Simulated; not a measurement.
Values are calculated unless marked as measured or tabulated.
Species: U II. Configuration: [Rn] 5f3 7s2.

Level of theory: Dirac Kohn-Sham, revPBE, spin-unpolarised, spherical densities, point nucleus; open shells fill j = l - 1/2 first (a radial shooting solver on a logarithmic mesh with Libxc functionals).

Energy parts (hartree):
part                       energy
total                 -28083.2521
kinetic                34469.1776
electron-nucleus      -72523.2716
Hartree                10449.8473
exchange-correlation    -479.0054

Orbitals (lengths in bohr, moments of r in powers of bohr; r(max) is where P^2 peaks; r(90%) holds 90 % of the orbital's charge):
orbital,occ.,eigenvalue (hartree),<r>,r(max),<r^4>,r(90%)
1s1/2,2,-4257.213,0.01364,0.008109,1.953e-07,0.0253
2s1/2,2,-795.2399,0.05648,0.04851,0.00002653,0.0894
2p1/2,2,-766.5674,0.04576,0.03464,0.00001520,0.0775
2p3/2,4,-625.8295,0.05600,0.04358,0.00002872,0.0910
3s1/2,2,-200.9143,0.1471,0.1369,0.0009440,0.217
3p1/2,2,-187.9401,0.1382,0.1268,0.0008018,0.209
3p3/2,4,-155.5103,0.1566,0.1446,0.001275,0.235
3d3/2,4,-135.0780,0.1351,0.1112,0.0008072,0.210
3d5/2,6,-128.5029,0.1405,0.1159,0.0009218,0.217
4s1/2,2,-51.37996,0.3199,0.3049,0.01918,0.458
4p1/2,2,-45.54477,0.3183,0.3009,0.01956,0.462
4p3/2,4,-37.09130,0.3548,0.3354,0.02983,0.513
4d3/2,4,-27.83127,0.3516,0.3232,0.03136,0.521
4d5/2,6,-26.27759,0.3626,0.3331,0.03525,0.536
4f5/2,6,-14.11168,0.3521,0.2835,0.03778,0.546
4f7/2,8,-13.70700,0.3575,0.2878,0.03999,0.554
5s1/2,2,-11.60280,0.6678,0.6342,0.3487,0.943
5p1/2,2,-9.34387,0.6952,0.6530,0.4207,0.990
5p3/2,4,-7.34881,0.7743,0.7248,0.6477,1.10
5d3/2,4,-4.05365,0.8687,0.7842,1.112,1.27
5d5/2,6,-3.75825,0.8969,0.8078,1.267,1.31
5f5/2,3,-0.39639,1.448,1.054,15.32,2.35
5f7/2,0,-0.36549,1.492,1.075,17.83,2.44
6s1/2,2,-2.01469,1.473,1.353,8.410,2.09
6p1/2,2,-1.36305,1.646,1.477,13.69,2.36
6p3/2,4,-1.03455,1.877,1.669,23.46,2.71
7s1/2,2,-0.36076,3.707,3.316,344.7,5.31

The highest occupied level is 7s1/2 at -9.817 eV. The configuration is held as typed, so some empty levels lie below it. For comparison, the ionisation energy in NIST's Atomic Spectra Database is 11.6 eV (measured). In exact Kohn-Sham theory the highest level is minus the ionisation energy, but local and semilocal functionals leave it too shallow, through self-interaction and a potential that decays too fast; potentials with the right tail come closer. The density falls to 0.001 e/bohr^3 at r = 4.98 bohr. Summed over all electrons, <r^2> = 84.01 bohr^2, which gives a Langevin (diamagnetic) susceptibility term of -66.5 x 10^-6 cm^3/mol.

Beside tabulated values, note that spin-unpolarised runs miss the spin-polarisation part of the exchange energy of open shells.

Run time: the run behind this took 0.26 s of wall time on one thread (processor not recorded).
